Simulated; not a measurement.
Input:
A basis named .json is the Basis Set Exchange file of that set.

Input:
```yaml
crystal:
  periodic: [false, false, false]
  atoms:
    - {symbol: Ge, position_ang: [-0.00000000, -0.00000000, -1.62366072]}
    - {symbol: Te, position_ang: [0.00000000, 0.00000000, 0.99917583]}
basis:
  gaussian:
    orbitals: def2-QZVPP.json
hamiltonian:
  xc: pbe
magnetization: {spin_polarized: true, initial_magnetization: 2}
correlation: {method: rpa, electrons: outside_noble_gas}
```

Problem. Which total energy does the run end on?

Solution. -2342.74946 Eh (RPA@PBE/def2-QZVPP). The basis has 171 functions.

This is an excited triplet: at this geometry the singlet lies 1.66 eV lower at CCSD(T)/CBS(def2-TZVPPD,def2-QZVPPD).
